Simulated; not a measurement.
`BC1(C)CC1` + `CS[Si]S` → `CS[Si]SC` + `BC1CC1`  (substitution at a C–C bond)

Program: an electronic-structure code. Geometries: PBE0-D4/def2-TZVP. ΔE: electronic, gas phase. CBS: MP2 limit from def2 TZ/QZ plus the TZ coupled-cluster correction, frozen cores. This one scheme is used for every species. DFT in def2-TZVPP. B3LYP here is the variant with VWN-RPA as its local correlation; programs differ in this. Each species was taken in one conformer, which may not be the lowest.

```json
{"level": "PBE-D4", "ΔE (kJ/mol)": "33.2", "difference from CCSD(T)/CBS": "-5.9"}
{"level": "r2SCAN-D4", "ΔE (kJ/mol)": "36.5", "difference from CCSD(T)/CBS": "-2.6"}
{"level": "PBE0-D4", "ΔE (kJ/mol)": "37.8", "difference from CCSD(T)/CBS": "-1.3"}
{"level": "B2PLYP", "ΔE (kJ/mol)": "38.2", "difference from CCSD(T)/CBS": "-0.9"}
{"level": "PBE", "ΔE (kJ/mol)": "35.6", "difference from CCSD(T)/CBS": "-3.5"}
{"level": "r2SCAN", "ΔE (kJ/mol)": "37.2", "difference from CCSD(T)/CBS": "-1.9"}
{"level": "B3LYP", "ΔE (kJ/mol)": "36.9", "difference from CCSD(T)/CBS": "-2.2"}
{"level": "HF/def2-TZVPP", "ΔE (kJ/mol)": "44.7", "difference from CCSD(T)/CBS": "5.6"}
{"level": "SCS-MP2/def2-TZVPP", "ΔE (kJ/mol)": "41.5", "difference from CCSD(T)/CBS": "2.4"}
{"level": "CCSD/def2-TZVPP", "ΔE (kJ/mol)": "43.3", "difference from CCSD(T)/CBS": "4.2"}
{"level": "CCSD(T)/def2-TZVPP", "ΔE (kJ/mol)": "40.9", "difference from CCSD(T)/CBS": "1.8"}
{"level": "HF/def2-QZVPP", "ΔE (kJ/mol)": "44.7", "difference from CCSD(T)/CBS": "5.6"}
{"level": "MP2/def2-QZVPP", "ΔE (kJ/mol)": "40.9", "difference from CCSD(T)/CBS": "1.8"}
{"level": "SCS-MP2/def2-QZVPP", "ΔE (kJ/mol)": "40.5", "difference from CCSD(T)/CBS": "1.4"}
{"level": "HF/CBS(def2)", "ΔE (kJ/mol)": "44.7", "difference from CCSD(T)/CBS": "5.6"}
{"level": "CCSD/CBS(def2)", "ΔE (kJ/mol)": "41.5", "difference from CCSD(T)/CBS": "2.4"}
{"level": "CCSD(T)/CBS", "ΔE (kJ/mol)": "39.1", "difference from CCSD(T)/CBS": "0"}
```

Largest T1 diagnostic among the species: 0.015.

The D4 term adds −3.7 kJ/mol with B3LYP and −2.4 kJ/mol with PBE0; it sums over pairs of atoms, weighted by their polarisabilities, and B3LYP, whose exchange is more repulsive, gets the larger term. From PBE to PBE0 (25 % exact exchange), in def2-TZVPP and without D4, ΔE moves by +4.6 kJ/mol.

CCSD(T)/CBS has its own doubt, a few kJ/mol and more with outer-core shells, so smaller differences from it don't rank the levels.

Wall times of runs on species here (8 to 14 atoms): PBE-D4/def2-TZVPP single point (4 runs), 2.5 to 3.2 s each on 2 to 4 threads; PBE0-D4/def2-TZVPP single point (4 runs), 3.1 to 3.7 s each on 2 to 4 threads; CCSD(T)/def2-QZVPP single point, 14 s on one NVIDIA H100 GPU, with 2 threads; MP2/def2-QZVPP single point (3 runs), 28 to 31 s each on 2 to 4 threads; CCSD(T)/def2-TZVPP single point (4 runs), 8 s to 3.4 min each on 2 to 4 threads, plus one NVIDIA H100 GPU for one of the runs; PBE0-D4/def2-TZVP vibrational analysis, 2.6 min on 2 threads. They ran on AMD EPYC 7R13 or Arm Neoverse V1 (where recorded). Some hosts and some GPUs were shared, and the program was a development build.
